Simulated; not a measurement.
Reactions of `CC[Se][SiH3]`.

Calculated with an electronic-structure code (gas phase, PBE0-D4/def2-TZVP geometries, no zero-point term in ΔE). CCSD(T)/CBS is the MP2 limit (def2-TZVPP, def2-QZVPP) plus CCSD(T) − MP2 in def2-TZVPP, frozen cores. This one scheme is used for every species. Double bonds are as drawn, so ΔE can hold a change between cis and trans. Functionals use def2-TZVPP. Elements past krypton have def2 core potentials. For I, Se outer-core shells are correlated without core-valence functions, which leaves a few kJ/mol of doubt a bond. Scalar relativity is left out up to krypton. One conformer a species, not always the lowest.

```csv
reaction,CCSD/CBS(def2) (kJ/mol),ωB97M-V (kJ/mol),ωB97X-V (kJ/mol),MP2/CBS(def2) (kJ/mol),CCSD(T)/CBS(def2) (kJ/mol)
`CC[Se][SiH3]` + `C[SeH]` → `C[Se][Se][SiH3]` + `CC`,-62,-64,-61,-65,-63
`CC[Se][SiH3]` + `OBO` → `CC[Se]B(O)O` + SiH₄,6,4,3,6,5
`CC[Se][SiH3]` + `C[Se]CC#N` → `C[Se][Se][SiH3]` + `CCCC#N`,-71,-71,-70,-67,-70
`CC[Se][SiH3]` + `BN` → `NB[Se][SiH3]` + `CC`,-103,-103,-102,-105,-104
`CC[Se][SiH3]` + H–F → `FC[Se][SiH3]` + CH₄,50,36,34,61,51
`CC[Se][SiH3]` + `CC(=N)Cl` → `C/C(Cl)=N\[SiH3]` + `CC[SeH]`,29,26,26,30,30
`CC[Se][SiH3]` + `C=C(N)I` → `C=C(I)NC` + `C[Se][SiH3]`,24,21,20,24,23
`CC[Se][SiH3]` + `N=C1C[SiH2]1` → `[SiH3]/N=C1\C[SiH2]1` + `CC[SeH]`,26,24,24,27,27
`CC[Se][SiH3]` + `COC(=O)O` → `CCOC(=O)OC` + `[SiH3][SeH]`,27,24,21,38,29
`CC[Se][SiH3]` + `C[SiH3]` → `[SiH3]C[Se][SiH3]` + `CC`,8,8,8,8,7
```

Largest T1 diagnostic: 0.014, for `[SiH3]/N=C1\C[SiH2]1`.

Wall-clock times of runs on species here (2 to 15 atoms): PBE0-D4/def2-TZVPP single point (27 runs), 0.15 to 7 s each on 2 to 4 threads, plus one NVIDIA H100 GPU for 2 of the runs; CCSD(T)/def2-TZVPP single point (27 runs), 0.25 s to 4.2 min each on 2 to 4 threads, plus one NVIDIA H100 GPU for 2 of the runs. They ran on various AMD EPYC, Arm Neoverse and Intel Xeon processors (where recorded). Some hosts and some GPUs were shared, and the program was a development build.
